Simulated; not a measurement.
# Molecular dynamics of CH₅F₃Si

The input (input.yaml):

```yaml
crystal:
  periodic: [false, false, false]
  atoms:
    - { symbol: Si, position_ang: [-0.64703, 0.54436, 0.604053] }
    - { symbol: C, position_ang: [0.550276, -0.573235, -0.839471] }
    - { symbol: F, position_ang: [-1.485617, -0.428012, 1.620568] }
    - { symbol: F, position_ang: [-1.82178, 0.784529, -0.510871] }
    - { symbol: F, position_ang: [-0.157297, 2.098786, 0.765221] }
    - { symbol: H, position_ang: [0.852244, -0.283792, 0.485601] }
    - { symbol: H, position_ang: [0.757691, 0.104301, 1.485041] }
    - { symbol: H, position_ang: [1.528882, -1.096738, -0.859797] }
    - { symbol: H, position_ang: [-0.190061, -1.335498, -1.118527] }
    - { symbol: H, position_ang: [0.612591, 0.185299, -1.631716] }
magnetization:
  spin_polarized: true
basis:
  gaussian: { orbitals: STO-3G }
hamiltonian:
  xc: lda
md:
  timestep: 0.5
  n_steps: 200
  ensemble: nve
  temperature: 100.0
  initial_velocities: maxwell_boltzmann
  seed: 11658
```

Run as:

```bash
$ dft run input.yaml --threads 1 --pin off --max-ram 2048MiB --backend cpu --events-out ev --progress --plain --runs-dir out
```

It starts at the highest image of a converged band. Of that band: Neighbouring images differ by up to 3.2 eV, so the band resolves the path poorly. A vibrational analysis at the climbing image gives one clearly imaginary mode, 1944i cm⁻¹: a first-order saddle point.

Output, in part (one step line in 7, the closing report, with atoms numbered from 0):

```
md step     0: t =     0.00 fs  T =   100.0 K  F+E_penalty+E_count = -16823.84359622 eV  E_kin = 0.103408 eV  conserved = -16823.74018822 eV  (24 SCF iters)
md step     7: t =     3.50 fs  T =    84.3 K  F+E_penalty+E_count = -16823.82689243 eV  E_kin = 0.087216 eV  conserved = -16823.73967607 eV  (22 SCF iters)
md step    14: t =     7.00 fs  T =   282.7 K  F+E_penalty+E_count = -16824.03140946 eV  E_kin = 0.292379 eV  conserved = -16823.73903006 eV  (27 SCF iters)
md step    21: t =    10.50 fs  T =   722.5 K  F+E_penalty+E_count = -16824.48793987 eV  E_kin = 0.747149 eV  conserved = -16823.74079049 eV  (27 SCF iters)
md step    28: t =    14.00 fs  T =  1242.8 K  F+E_penalty+E_count = -16825.02677497 eV  E_kin = 1.285195 eV  conserved = -16823.74158019 eV  (28 SCF iters)
md step    35: t =    17.50 fs  T =  1799.4 K  F+E_penalty+E_count = -16825.60206059 eV  E_kin = 1.860757 eV  conserved = -16823.74130386 eV  (27 SCF iters)
md step    42: t =    21.00 fs  T =  2164.3 K  F+E_penalty+E_count = -16825.97695143 eV  E_kin = 2.238074 eV  conserved = -16823.73887784 eV  (28 SCF iters)
md step    49: t =    24.50 fs  T =  2639.6 K  F+E_penalty+E_count = -16826.47086640 eV  E_kin = 2.729542 eV  conserved = -16823.74132475 eV  (26 SCF iters)
md step    56: t =    28.00 fs  T =  2914.2 K  F+E_penalty+E_count = -16826.75441541 eV  E_kin = 3.013484 eV  conserved = -16823.74093108 eV  (25 SCF iters)
md step    63: t =    31.50 fs  T =  3127.9 K  F+E_penalty+E_count = -16826.97652972 eV  E_kin = 3.234467 eV  conserved = -16823.74206296 eV  (27 SCF iters)
md step    70: t =    35.00 fs  T =  2797.4 K  F+E_penalty+E_count = -16826.63262193 eV  E_kin = 2.892721 eV  conserved = -16823.73990103 eV  (27 SCF iters)
md step    77: t =    38.50 fs  T =  2824.4 K  F+E_penalty+E_count = -16826.66340210 eV  E_kin = 2.920634 eV  conserved = -16823.74276822 eV  (26 SCF iters)
md step    84: t =    42.00 fs  T =  2651.7 K  F+E_penalty+E_count = -16826.48248860 eV  E_kin = 2.742098 eV  conserved = -16823.74039028 eV  (28 SCF iters)
md step    91: t =    45.50 fs  T =  2841.8 K  F+E_penalty+E_count = -16826.68062278 eV  E_kin = 2.938630 eV  conserved = -16823.74199306 eV  (27 SCF iters)
md step    98: t =    49.00 fs  T =  2826.5 K  F+E_penalty+E_count = -16826.66216985 eV  E_kin = 2.922850 eV  conserved = -16823.73932020 eV  (27 SCF iters)
md step   105: t =    52.50 fs  T =  3399.1 K  F+E_penalty+E_count = -16827.25740119 eV  E_kin = 3.514920 eV  conserved = -16823.74248098 eV  (27 SCF iters)
md step   112: t =    56.00 fs  T =  3392.2 K  F+E_penalty+E_count = -16827.24927710 eV  E_kin = 3.507759 eV  conserved = -16823.74151784 eV  (26 SCF iters)
md step   119: t =    59.50 fs  T =  3187.3 K  F+E_penalty+E_count = -16827.03618468 eV  E_kin = 3.295886 eV  conserved = -16823.74029868 eV  (26 SCF iters)
md step   126: t =    63.00 fs  T =  3058.2 K  F+E_penalty+E_count = -16826.90150872 eV  E_kin = 3.162412 eV  conserved = -16823.73909701 eV  (26 SCF iters)
md step   133: t =    66.50 fs  T =  3180.3 K  F+E_penalty+E_count = -16827.03143724 eV  E_kin = 3.288651 eV  conserved = -16823.74278587 eV  (26 SCF iters)
md step   140: t =    70.00 fs  T =  3181.5 K  F+E_penalty+E_count = -16827.03044698 eV  E_kin = 3.289953 eV  conserved = -16823.74049364 eV  (26 SCF iters)
md step   147: t =    73.50 fs  T =  3531.5 K  F+E_penalty+E_count = -16827.39184236 eV  E_kin = 3.651832 eV  conserved = -16823.74001072 eV  (25 SCF iters)
md step   154: t =    77.00 fs  T =  3502.4 K  F+E_penalty+E_count = -16827.36200892 eV  E_kin = 3.621748 eV  conserved = -16823.74026116 eV  (26 SCF iters)
md step   161: t =    80.50 fs  T =  3699.1 K  F+E_penalty+E_count = -16827.56936632 eV  E_kin = 3.825153 eV  conserved = -16823.74421365 eV  (26 SCF iters)
md step   168: t =    84.00 fs  T =  3211.4 K  F+E_penalty+E_count = -16827.06065084 eV  E_kin = 3.320870 eV  conserved = -16823.73978093 eV  (25 SCF iters)
md step   175: t =    87.50 fs  T =  2832.2 K  F+E_penalty+E_count = -16826.66820760 eV  E_kin = 2.928770 eV  conserved = -16823.73943756 eV  (26 SCF iters)
md step   182: t =    91.00 fs  T =  2937.6 K  F+E_penalty+E_count = -16826.77970444 eV  E_kin = 3.037747 eV  conserved = -16823.74195772 eV  (26 SCF iters)
md step   189: t =    94.50 fs  T =  3334.1 K  F+E_penalty+E_count = -16827.19107888 eV  E_kin = 3.447703 eV  conserved = -16823.74337574 eV  (26 SCF iters)
md step   196: t =    98.00 fs  T =  3067.5 K  F+E_penalty+E_count = -16826.91161613 eV  E_kin = 3.172040 eV  conserved = -16823.73957593 eV  (26 SCF iters)
md step   200: t =   100.00 fs  T =  2995.9 K  F+E_penalty+E_count = -16826.83997093 eV  E_kin = 3.098029 eV  conserved = -16823.74194221 eV  (25 SCF iters)
Total energy: -16826.83999558 eV, -618.3749641957 hartree
Atom 0 at    -0.915471     0.835257     1.181264 Å, force    -0.266155     0.999663     0.529825 eV/Å
Atom 1 at     2.247125    -2.259674    -3.502477 Å, force     0.257167     0.243347     0.726922 eV/Å
Atom 2 at    -2.184342     0.612335     2.156183 Å, force    -1.498779    -2.332190     0.315419 eV/Å
Atom 3 at    -1.086122     0.386046    -0.421889 Å, force     0.214974     0.327185     1.362893 eV/Å
Atom 4 at    -1.176101     2.421436     1.516878 Å, force     1.315550     1.299467    -1.422633 eV/Å
Atom 5 at     1.254882    -1.763819    -3.753345 Å, force     1.324006    -0.998535    -0.468645 eV/Å
Atom 6 at     0.254034     0.393044     1.963886 Å, force     0.234326    -0.294044    -0.785679 eV/Å
Atom 7 at     2.413748    -1.936738    -2.434519 Å, force     0.229695    -0.653673    -0.908271 eV/Å
Atom 8 at     2.278507    -3.384511    -3.588275 Å, force    -0.721621     1.114465     0.285257 eV/Å
Atom 9 at     3.126332    -1.923128    -4.117049 Å, force    -1.089164     0.294315     0.364912 eV/Å
Dipole moment:     0.204878    -0.156557    -0.098636 e Å
```

The run went to its last step. The conserved energy stayed within 0.44 meV per atom of its start (net change -0.18 meV per atom), so the integration is sound. The system heated up, since it started high on the potential surface and ran downhill. A run of 0.1 ps of so small a system gives no equilibrium averages. The orbitals stay closed-shell, which can raise the energy where a bond breaks towards radicals; this wasn't checked here. Limits of this set-up: minimal basis.

The step under study would form Si1–H7, C2–H6 and break Si1–C2, H6–H7. These pairs go: Si1–H7 1.72 → 1.48 Å, C2–H6 1.39 → 1.14 Å, Si1–C2 2.18 → 6.44 Å, H6–H7 1.08 → 6.19 Å. In the last frame they stand as after the step (other bonds may differ from the relaxed reactants and products). Also parted: Si1–H6 1.72 → 5.98 Å. It ends as CH4 + F3HSi. Pairs count as bonded within 1.25 times the sum of covalent radii (0.12 Å more for H–H).

Last frame:

```xyz
10
Properties=species:S:1:pos:R:3
Si -0.915 0.835 1.181
C 2.247 -2.260 -3.502
F -2.184 0.612 2.156
F -1.086 0.386 -0.422
F -1.176 2.421 1.517
H 1.255 -1.764 -3.753
H 0.254 0.393 1.964
H 2.414 -1.937 -2.434
H 2.279 -3.385 -3.588
H 3.126 -1.923 -4.117
```

Run time: 2.6 min on 1 CPU thread of a shared host.
